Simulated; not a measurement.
Born–Oppenheimer molecular dynamics of Cl₂H₄OSi (8 atoms, charge 0, multiplicity 1). It starts at the highest image of a converged band. Of that band: Neighbouring images differ by up to 1.7 eV, so the band resolves the path poorly. A vibrational analysis at the climbing image gives one clearly imaginary mode, 1198i cm⁻¹: a first-order saddle point.

These are results of an electronic-structure code, RKS revPBE-D4/def2-SVP, not measurements.

```yaml
ensemble: NVE (velocity Verlet)
time_step: 0.5 fs
steps_asked: 200
starting_velocities_drawn_for: 100 K
seed: 6784
```

First frame:

```xyz
8
Properties=species:S:1:pos:R:3
Si -0.342 -0.111 -0.463
O 1.099 0.679 0.504
Cl -0.225 -1.687 -1.848
Cl -2.146 0.108 0.575
H -0.396 1.035 -1.427
H 0.813 -0.358 1.014
H 0.237 -1.224 0.724
H 0.959 1.557 0.921
```

How far do the bonds stretch over the last three quarters of this one trajectory? (Pairs bonded in most of those frames.)


| bond | mean (Å) | spread (Å) | shortest | longest |
| --- | --- | --- | --- | --- |
| Si1–Cl3 | 2.109 | 0.043 | 2.03 | 2.17 |
| Si1–Cl4 | 2.102 | 0.022 | 2.05 | 2.13 |
| Si1–H5 | 1.492 | 0.009 | 1.48 | 1.51 |
| Si1–H7 | 1.495 | 0.023 | 1.46 | 1.53 |
| O2–H6 | 0.978 | 0.014 | 0.95 | 1.01 |
| O2–H8 | 0.979 | 0.014 | 0.95 | 1.00 |

Mean temperature of the second half: 1469 K. The conserved energy stayed within 0.039 meV per atom of its start (net change 0.0097 meV per atom), so the integration is sound. The system heated up, since it started high on the potential surface and ran downhill. A run of 0.1 ps of so small a system gives no equilibrium averages. The orbitals stay closed-shell, which can raise the energy where a bond breaks towards radicals; this wasn't checked here.

The run took 4.3 min on 2 threads of Arm Neoverse V1, on a shared host, peak memory 0.12 GiB.
